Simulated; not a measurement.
Hs, 108 electrons, occupied as [Rn] 5f13 6d5 7s2 7p2 (not the ground configuration).

Method: Dirac Kohn-Sham, PBE, spin-unpolarised, spherical densities, point nucleus; open shells fill j = l - 1/2 first; computed with a radial shooting solver on a logarithmic mesh with Libxc functionals.

Energy parts (eV):
part                       energy
total                 -1169092.09
kinetic                1633100.85
electron-nucleus      -3204772.17
Hartree                 420374.39
exchange-correlation    -17795.16

Orbitals (lengths in bohr, moments of r in powers of bohr; r(max) is where P^2 peaks; r(90%) holds 90 % of the orbital's charge):
orbital	occ.	eigenvalue (eV)	r(max)	<1/r>	<r>	r(90%)
1s1/2	2	-174508.3	0.005743	173.9	0.01044	0.0198
2s1/2	2	-34843.72	0.03694	45.85	0.04296	0.0692
2p1/2	2	-33714.26	0.02477	45.50	0.03382	0.0589
2p3/2	4	-24847.46	0.03612	27.52	0.04655	0.0759
3s1/2	2	-9237.174	0.1060	16.13	0.1134	0.169
3p1/2	2	-8735.255	0.09702	15.95	0.1055	0.161
3p3/2	4	-6608.225	0.1191	11.16	0.1282	0.193
3d3/2	4	-5888.473	0.09033	11.06	0.1095	0.171
3d5/2	6	-5510.416	0.09581	10.30	0.1158	0.179
4s1/2	2	-2586.070	0.2348	6.860	0.2439	0.350
4p1/2	2	-2352.193	0.2298	6.717	0.2403	0.349
4p3/2	4	-1755.182	0.2706	5.086	0.2822	0.407
4d3/2	4	-1409.202	0.2567	4.917	0.2742	0.405
4d5/2	6	-1309.628	0.2674	4.647	0.2855	0.420
4f5/2	6	-854.6195	0.2199	4.427	0.2655	0.405
4f7/2	8	-825.7879	0.2244	4.326	0.2708	0.412
5s1/2	2	-649.9581	0.4707	3.146	0.4865	0.685
5p1/2	2	-549.6248	0.4775	3.021	0.4975	0.706
5p3/2	4	-383.8683	0.5555	2.391	0.5816	0.824
5d3/2	4	-242.6701	0.5780	2.183	0.6209	0.896
5d5/2	6	-218.7713	0.6006	2.072	0.6470	0.934
5f5/2	6	-55.3857	0.6614	1.669	0.7814	1.19
5f7/2	7	-50.7664	0.6747	1.626	0.8006	1.22
6s1/2	2	-113.6157	0.9481	1.371	1.015	1.43
6p1/2	2	-79.7209	1.006	1.251	1.097	1.56
6p3/2	4	-47.6345	1.202	0.9805	1.334	1.91
6d3/2	4	-11.0246	1.479	0.7141	1.814	2.74
6d5/2	1	-8.6352	1.568	0.6614	1.952	2.97
7s1/2	2	-10.4159	2.239	0.4951	2.589	3.77
7p1/2	2	-4.1106	2.696	0.3846	3.313	5.00
7p3/2	0	-1.7561	3.560	0.2765	4.556	7.02

The highest occupied level is 7p1/2 at -4.111 eV. Summed over all electrons, <r^2> = 92.88 bohr^2, which gives a Langevin (diamagnetic) susceptibility term of -73.6 x 10^-6 cm^3/mol. The density falls to 0.001 e/bohr^3 at r = 4.86 bohr.

Cost: the calculation behind this took 0.33 s on one thread (processor not recorded).
